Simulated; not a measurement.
Steps of a relaxation of CH3Al2I (`[I][Al]1[CH2][AlH]1`) with RKS PBE0-D4/def2-TZVP.

```sh
$ dft run in.yaml --threads 2 --pin off --events-out ev --progress --plain --max-ram 4352MiB
```

```yaml
crystal:
  periodic: [false, false, false]
  atoms:
    - {symbol: I, position_ang: [-2.260584, -2.566071, 1.379949]}
    - {symbol: Al, position_ang: [-0.741819, -1.076911, 0.050928]}
    - {symbol: C, position_ang: [0.307447, 0.546996, 0.520818]}
    - {symbol: Al, position_ang: [0.539147, 0.406274, -1.434381]}
    - {symbol: H, position_ang: [0.288937, 1.391175, 1.239937]}
    - {symbol: H, position_ang: [1.114113, -0.184472, 0.850189]}
    - {symbol: H, position_ang: [0.814059, 1.415109, -2.653140]}
basis:
  gaussian: {orbitals: def2-TZVP}
hamiltonian: {xc: pbe0, dispersion: d4}
relax: {f_tol: 0.005, max_steps: 150}
```

Positions (Å) and forces (eV/Å) along the path, 10 of 10 steps:

```xyz
7
step=1 energy=-22374.6490 eV
I    -2.261   -2.566    1.380    0.132    0.124   -0.122
Al   -0.742   -1.077    0.051    0.083    0.198    0.099
C     0.307    0.547    0.521    0.169   -0.089    0.123
Al    0.539    0.406   -1.434   -0.125    0.104    0.247
H     0.289    1.391    1.240    0.002   -0.462   -0.386
H     1.114   -0.184    0.850   -0.253    0.278   -0.101
H     0.814    1.415   -2.653   -0.009   -0.152    0.140
7
step=2 energy=-22374.6698 eV
I    -2.242   -2.544    1.359   -0.051   -0.053    0.040
Al   -0.740   -1.068    0.055    0.130    0.179   -0.025
C     0.306    0.542    0.523    0.066   -0.099    0.002
Al    0.520    0.410   -1.421   -0.057    0.022    0.118
H     0.285    1.374    1.235   -0.007   -0.129   -0.113
H     1.119   -0.173    0.842   -0.095    0.107   -0.044
H     0.813    1.392   -2.639    0.014   -0.027    0.023
7
step=3 energy=-22374.6732 eV
I    -2.246   -2.549    1.362    0.004    0.005   -0.003
Al   -0.738   -1.063    0.059    0.001    0.008    0.009
C     0.306    0.539    0.521   -0.016   -0.045    0.005
Al    0.508    0.415   -1.416   -0.011    0.000   -0.022
H     0.282    1.366    1.229   -0.004    0.024    0.018
H     1.125   -0.164    0.830    0.013    0.006   -0.005
H     0.824    1.388   -2.632    0.012    0.002   -0.002
7
step=4 energy=-22374.6733 eV
I    -2.244   -2.545    1.372   -0.006   -0.009   -0.007
Al   -0.743   -1.067    0.055    0.002    0.015    0.041
C     0.303    0.530    0.522   -0.029   -0.007   -0.005
Al    0.492    0.419   -1.420    0.023   -0.003    0.022
H     0.272    1.358    1.231   -0.004    0.004   -0.003
H     1.139   -0.153    0.822    0.012   -0.017   -0.018
H     0.843    1.390   -2.626    0.001    0.017   -0.030
7
step=5 energy=-22374.6737 eV
I    -2.248   -2.550    1.367   -0.003   -0.001   -0.003
Al   -0.743   -1.064    0.062    0.007    0.004    0.005
C     0.302    0.533    0.523   -0.014    0.012    0.018
Al    0.495    0.419   -1.418    0.001   -0.011   -0.011
H     0.274    1.360    1.233    0.000   -0.001    0.001
H     1.140   -0.153    0.818    0.008   -0.006   -0.010
H     0.841    1.388   -2.630    0.001    0.002    0.000
7
step=6 energy=-22374.6737 eV rejected
I    -2.253   -2.549    1.364   -0.007   -0.002   -0.005
Al   -0.740   -1.066    0.066    0.016   -0.005    0.025
C     0.297    0.535    0.527   -0.006   -0.008   -0.045
Al    0.497    0.415   -1.416   -0.028    0.013    0.020
H     0.271    1.358    1.241    0.002    0.004    0.002
H     1.148   -0.144    0.800    0.009   -0.011    0.020
H     0.841    1.383   -2.628    0.015    0.009   -0.016
7
step=7 energy=-22374.6739 eV
I    -2.252   -2.551    1.364   -0.003    0.000   -0.002
Al   -0.740   -1.065    0.067    0.005    0.003    0.003
C     0.300    0.534    0.525   -0.006   -0.002   -0.001
Al    0.493    0.418   -1.417   -0.003   -0.003   -0.001
H     0.274    1.360    1.236    0.001    0.000    0.003
H     1.144   -0.149    0.809    0.005    0.002   -0.003
H     0.843    1.385   -2.630    0.001   -0.001    0.001
7
step=8 energy=-22374.6740 eV
I    -2.260   -2.553    1.358   -0.002    0.001    0.000
Al   -0.736   -1.068    0.075    0.003   -0.003    0.000
C     0.297    0.535    0.528    0.010   -0.005   -0.002
Al    0.487    0.417   -1.416   -0.006    0.000    0.003
H     0.272    1.359    1.242    0.000   -0.001    0.000
H     1.156   -0.138    0.795   -0.007    0.008    0.001
H     0.846    1.380   -2.629    0.001    0.001   -0.001
7
step=9 energy=-22374.6741 eV
I    -2.265   -2.552    1.356    0.000    0.001    0.000
Al   -0.732   -1.071    0.078   -0.001   -0.001    0.001
C     0.297    0.534    0.529    0.003   -0.005   -0.001
Al    0.485    0.417   -1.416    0.000    0.002    0.000
H     0.271    1.358    1.243   -0.001    0.000    0.000
H     1.160   -0.134    0.792   -0.001    0.003    0.001
H     0.846    1.380   -2.628   -0.001    0.000    0.000
7
step=10 energy=-22374.6741 eV
I    -2.267   -2.550    1.355    0.000    0.000    0.000
Al   -0.730   -1.073    0.078   -0.001   -0.001    0.000
C     0.297    0.533    0.529    0.002   -0.001    0.000
Al    0.484    0.417   -1.416    0.001    0.000   -0.001
H     0.269    1.357    1.244    0.000    0.000    0.000
H     1.164   -0.132    0.791   -0.001    0.001    0.000
H     0.844    1.380   -2.628    0.000    0.000    0.000
```

Hardware: 2 threads of an Arm Neoverse V1 on a shared host. Wall time 54 s, peak host memory 0.44 GiB.
